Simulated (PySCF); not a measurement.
Predicted microwave data (PBE0/pcSseg-1 in PySCF (dipole) on a GFN2-xTB geometry, gas phase) for one isomer of C5H10F2SSi:

* Rotational constants: A = 1101, B = 1004, C = 943.3 MHz
* Dipole components: |μa| = 1.56 D, |μb| = 0.89 D, |μc| = 0.75 D
* Inertial defect: -426.88 u·Å²
* κ: -0.23

Question: Which structure is it? (One computed conformer of each.)
A. `[CH3:1][C@:2]([SiH3:3])([CH2:4][F:5])[C:6](=[S:7])[CH2:8][F:9]` with C1–C2–C4–F5 -68°, C1–C2–C6–S7 -25°, C2–C6–C8–F9 41°
B. `[CH3:1][C:2](=[S:3])[C@@H:4]([CH3:5])[CH2:6][SiH:7]([F:8])[F:9]` with C1–C2–C4–C5 -69°, C2–C4–C6–Si7 58°, C4–C6–Si7–F8 -85°
C. `[CH2:1]=[C:2]([CH3:3])[Si@@H:4]([SH:5])[C:6]([CH3:7])([F:8])[F:9]` with C1–C2–Si4–S5 -119°, C2–Si4–S5–H 74°, C2–Si4–C6–C7 179°
D. `[CH3:1][C:2]([F:3])([F:4])[Si@@H:5]([SH:6])[CH:7]1[CH2:8][CH2:9]1` with C1–C2–Si5–S6 68°, C2–Si5–S6–H 40°, C2–Si5–C7–C8 168°

Answer: A. It is C[C@]([SiH3])(CF)C(=S)CF, an asymmetric top, point group C1. The candidates at the same level (rigid rotor, commonest isotopes):

```csv
SMILES,A (MHz),B (MHz),C (MHz),μa (D),μb (D),μc (D),Δ (u·Å²),point group,rotor
CC(F)(F)[Si@@H](S)C1CC1,1486,865.4,661.7,0.29,0.18,0.66,-160.28,C1,asymmetric top
C[C@]([SiH3])(CF)C(=S)CF,1101,1004,943.3,1.56,0.89,0.75,-426.88,C1,asymmetric top
CC(=S)[C@@H](C)C[SiH](F)F,1630,724.6,613.5,0.79,3.01,0.50,-183.87,C1,asymmetric top
C=C(C)[Si@@H](S)C(C)(F)F,1348,966.1,671.8,0.33,0.03,0.50,-145.62,C1,asymmetric top
```

`C=C(C)[Si@@H](S)C(C)(F)F` has C 29 % too low; `CC(F)(F)[Si@@H](S)C1CC1` has A 35 % too high; `CC(=S)[C@@H](C)C[SiH](F)F` has A 48 % too high. No structure here is proved a minimum.

Time and hardware: 4 timed runs behind this (PBE0/pcSseg-1 NMR shielding; inputs of 19 atoms) needed 55 to 92 s of wall time each, on one thread of Arm Neoverse N1 or Arm Neoverse V1. The hosts were shared with other jobs, which can slow a run.
